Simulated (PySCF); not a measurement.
**How the electrostatic solvation energy scales with the dielectric constant**

System: H7FSi3 (SMILES F[SiH2][SiH2][SiH3]), singlet, at a GFN2-xTB geometry. Level: PBE/6-31G (PySCF). Sums are taken with unrounded values, so a last digit can differ.

IEF-PCM at a fixed geometry gives E(solvent) - E(gas) = -2.60 kcal/mol in dimethylsulfoxide (ε = 46.826). Other solvents: tetrahydrofuran (ε = 7.4257), n-hexane (ε = 1.8819).

Task: Estimate the other solvents by scaling with f(ε) = (ε - 1)/(2ε + 1) (Onsager, for a dipole).

Result: f = 0.4842 for dimethylsulfoxide; each estimate is -2.60 × f(ε)/0.4842.
| solvent | f(ε) | estimate (kcal/mol) | IEF-PCM run (kcal/mol) |
|---|---|---|---|
| tetrahydrofuran | 0.4054 | -2.18 | -2.15 |
| n-hexane | 0.1851 | -0.99 | -0.96 |
The scaling leaves out higher multipoles, the cavity's shape and the solute's polarisation. Cavity and dispersion terms are in neither column.
